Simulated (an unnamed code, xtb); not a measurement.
Final energies of TiCl2(OSiH3) (drawn as [SiH3][O][Ti]([Cl])[Cl]), multiplicity 2 in kcal/mol relative to the start "reference geometry (rough xTB geometry)", each level at its own relaxed geometry (xtb for GFN2-xTB, else the unnamed code in def2-TZVP; the unnamed code runs unrestricted). Saddle points were followed down their imaginary modes. A star marks a level that ends at another structure (bonds, symmetry or shape) than PBE0. An optimiser finds the nearest stationary point, so a lower structure may exist.

GFN2-xTB has no spin polarisation.

The structure taken as zero, at PBE0/def2-TZVP:

```xyz
8

Ti     0.3432     0.4998     1.7449
Cl    -0.1006    -0.9259     3.3756
Cl     1.1872     2.5017     2.1549
O      0.0132     0.0255     0.0645
Si    -0.2933    -0.4260    -1.4947
H      0.2370     0.6112    -2.4132
H     -1.7598    -0.5611    -1.6741
H      0.3729    -1.7251    -1.7578
```
Charge 0, spin multiplicity 2.

Some of these ends are very flat (a mode under 20 cm⁻¹), so their symmetry is not resolved and earns no star.

```
start                                                                                           ends at PBE0 as  GFN2-xTB  PBE  PBE0
---------------------------------------  ----------------------------------------------------------------------  --------  ---  ----
flat 2D drawing taken as the geometry    same bonds (Cs); against the zero: another conformation or arrangement     -1.2*  0.0   0.0
reference geometry (rough xTB geometry)                                                         same bonds (C1)       0.0  0.0   0.0
```

* flat 2D drawing taken as the geometry, GFN2-xTB: formed Ti–Si (bonds: 2 Cl–Ti, 3 H–Si, 1 O–Si, 1 O–Ti, 1 Si–Ti) (Cs).

The multiplicity was held at 2; other spin states were not compared, and one may lie lower.
